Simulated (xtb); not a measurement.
xtb input (GFN1-xTB):

```bash
xtb mol.xyz --gfn 1 --sp --chrg 1 --uhf 1
```
mol.xyz:
```
2

Cs    -0.00000000    -0.00000000    -2.00479487
I      0.00000000     0.00000000     2.08044750
```

End of the output:

```
         :::::::::::::::::::::::::::::::::::::::::::::::::::::
         ::                     SUMMARY                     ::
         :::::::::::::::::::::::::::::::::::::::::::::::::::::
         :: total energy              -3.817733254002 Eh    ::
         :: gradient norm              0.002384933715 Eh/a0 ::
         :: HOMO-LUMO gap              4.041864732201 eV    ::
         ::.................................................::
         :: SCC energy                -3.817509713463 Eh    ::
         :: -> electrostatic           0.085198467903 Eh    ::
         :: repulsion energy           0.000054745420 Eh    ::
         :: dispersion energy         -0.000278285959 Eh    ::
         :: halogen bond corr.         0.000000000000 Eh    ::
         :: add. restraining           0.000000000000 Eh    ::
         :: total charge               1.000000000008 e     ::
         :::::::::::::::::::::::::::::::::::::::::::::::::::::

           -------------------------------------------------
          |                Property Printout                |
           -------------------------------------------------

    * Orbital Energies and Occupations

         #    Occupation            Energy/Eh            Energy/eV
      -------------------------------------------------------------
         1        2.0000           -1.0327386             -28.1022
         2        1.9820           -0.5809579             -15.8087
         3        1.5090           -0.5771901             -15.7061
         4        1.5090           -0.5771901             -15.7061 (HOMO)
         5                         -0.4286543             -11.6643 (LUMO)
         6                         -0.2967007              -8.0736
         7                         -0.2967007              -8.0736
         8                         -0.2239727              -6.0946
         9                         -0.2199326              -5.9847
        10                         -0.2199326              -5.9847
        11                         -0.2136960              -5.8150
        12                         -0.2136960              -5.8150
        13                         -0.2067788              -5.6267
      -------------------------------------------------------------
                  HL-Gap            0.1485358 Eh            4.0419 eV
             Fermi-level           -0.5400391 Eh          -14.6952 eV

  Mulliken/CM5 charges         n(s)   n(p)   n(d)
     1Cs    0.87735  0.88948   0.029  0.094  0.000
     2I     0.12265  0.11052   1.996  4.882 -0.000

Wiberg/Mayer (AO) data.
largest (>0.10) Wiberg bond orders for each atom

 ---------------------------------------------------------------------------
     #   Z sym  total        # sym  WBO       # sym  WBO       # sym  WBO
 ---------------------------------------------------------------------------
Note: The following floating-point exceptions are signalling: IEEE_DENORMAL
normal termination of xtb
     1  55 Cs   0.224 --     2 I    0.224
     2  53 I    0.224 --     1 Cs   0.224
 ---------------------------------------------------------------------------

 dipole moment from electron density (au)
     X       Y       Z
  -0.0000  -0.0000  -3.2330  total (Debye):    8.218

           -------------------------------------------------
          | TOTAL ENERGY               -3.817733254002 Eh   |
          | GRADIENT NORM               0.002384933715 Eh/α |
          | HOMO-LUMO GAP               4.041864732201 eV   |
           -------------------------------------------------

------------------------------------------------------------------------
------------------------------------------------------------------------
 total:
 SCF:
```
